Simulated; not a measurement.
Species: U I. Configuration: [Rn] 5f3 6d2 7s1 (not the ground configuration). All-electron calculation, scalar-relativistic Kohn-Sham, PBEsol, spin-polarised, spherical densities, point nucleus; open shells are filled with parallel spins first (spin-orbit coupling, left out, can overturn this in heavy ions). Program: a radial shooting solver on a logarithmic mesh with Libxc functionals.

X-ray form factor f0, the Fourier transform of the density (f0(0) = 92):

sin(theta)/lambda (1/angstrom)  f0 (electrons)
0.05                                    90.297
0.1                                     86.315
0.15                                    81.659
0.2                                     77.022
0.25                                    72.613
0.3                                     68.521
0.4                                     61.383
0.5                                     55.409
0.6                                     50.255
0.8                                     41.807
1                                       35.376
1.25                                    29.191
1.5                                     24.280
2                                       17.607

Time and hardware: the run behind this took 0.38 s on one thread (processor not recorded).
